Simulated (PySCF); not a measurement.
# RbAt: input and log

State: ¹Σ⁺ (singlet), closed shell.

An equivalent input (the run itself took its basis sets from the Basis Set Exchange, started from a PBE0 density and held the occupation σ 7α 7β, πx 4α 4β, πy 4α 4β, δx 1α 1β, δy 1α 1β):

```python
from pyscf import gto, dft
mol = gto.M(atom='Rb 0 0 0; At 0 0 3.322', basis={'Rb': 'def2-SVP', 'At': 'def2-SVP'}, ecp={'Rb': 'def2-SVP', 'At': 'def2-SVP'},
            charge=0, spin=0, verbose=4, symmetry='C2v')
mf = dft.UKS(mol, xc='PBE')
mf.grids.atom_grid = (80, 434)
mf.grids.prune = dft.gen_grid.treutler_prune
mf.irrep_nelec = {'A1': (8, 8), 'A2': (1, 1), 'B1': (4, 4), 'B2': (4, 4)}
mf.conv_tol = 1e-9
mf.max_cycle = 60
mf.diis_space = 10
mf.kernel()
```

The log (some set-up lines and the per-cycle HOMO/LUMO lines removed):

```
******** <class 'pyscf.dft.uks_symm.SymAdaptedUKS'> ********
method = SymAdaptedUKS
damping factor = 0
level_shift factor = 0
DIIS = <class 'pyscf.scf.diis.CDIIS'>
diis_start_cycle = 1
diis_space = 10
diis_damp = 0
SCF conv_tol = 1e-09
SCF conv_tol_grad = None
SCF max_cycles = 60
number electrons alpha = 17  beta = 17
Set gradient conv threshold to 3.16228e-05
init E= -286.675139562935
cycle= 1 E= -286.675809840452  delta_E= -0.00067  |g|= 0.0174  |ddm|= 0.203
cycle= 2 E= -286.675407873488  delta_E= 0.000402  |g|= 0.0286  |ddm|= 0.132
cycle= 3 E= -286.67616902544  delta_E= -0.000761  |g|= 0.00189  |ddm|= 0.0693
cycle= 4 E= -286.676173991706  delta_E= -4.97e-06  |g|= 0.000259  |ddm|= 0.00652
cycle= 5 E= -286.676174059634  delta_E= -6.79e-08  |g|= 5.78e-05  |ddm|= 0.000689
cycle= 6 E= -286.676174062187  delta_E= -2.55e-09  |g|= 9.22e-06  |ddm|= 0.000112
cycle= 7 E= -286.676174062254  delta_E= -6.64e-11  |g|= 6.63e-07  |ddm|= 1.91e-05
Extra cycle  E= -286.676174062253  delta_E= 6.82e-13  |g|= 1.06e-06  |ddm|= 5.05e-06
converged SCF energy = -286.676174062253  <S^2> = -1.7763568e-14  2S+1 = 1
```

Repeating this along the bond gives Re = 3.325 Å and ωe = 118 cm⁻¹.

A point of this curve took 0.58 CPU seconds beside 0.22 for the integrals, on Arm Neoverse V1 (shared host).

These are scalar-relativistic numbers at best; spin–orbit coupling would shift them, the dissociation energy most.
